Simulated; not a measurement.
Coulomb parameter of the 5f shell of the americium ion Am2+ in the model configuration [Rn] 5f6 7p1, as a second difference U = [E(n + 0.5) + E(n - 0.5) - 2 E(n)] / (0.5)^2 with all orbitals relaxed. "Bare": the charge of the atom changes with n. "Screened": the 7p shell takes up the change at fixed total charge, which measures U(5f,5f) + U(7p,7p) - 2 U(5f,7p). Method: Dirac Kohn-Sham, PBEsol, spin-unpolarised, spherical densities, finite nucleus; open shells are shared between the two j in proportion to 2j + 1; Fermi nuclear charge, rms radius 5.9048 fm; computed with a radial shooting solver on a logarithmic mesh with Libxc functionals.

case	configuration	E - E(n) (eV)
start	[Rn] 5f6 7p1	0.000
bare +0.5	[Rn] 5f6.5 7p1	-9.602
bare -0.5	[Rn] 5f5.5 7p1	12.929
screened +0.5	[Rn] 5f6.5 7p0.5	-4.678
screened -0.5	[Rn] 5f5.5 7p1.5	5.906

U(bare) = 13.305 eV, U(screened by 7p) = 4.911 eV.

Cost: 5 timed runs behind this needed 0.22 to 0.24 s of wall time each (median 0.23 s), on one thread (processor not recorded).
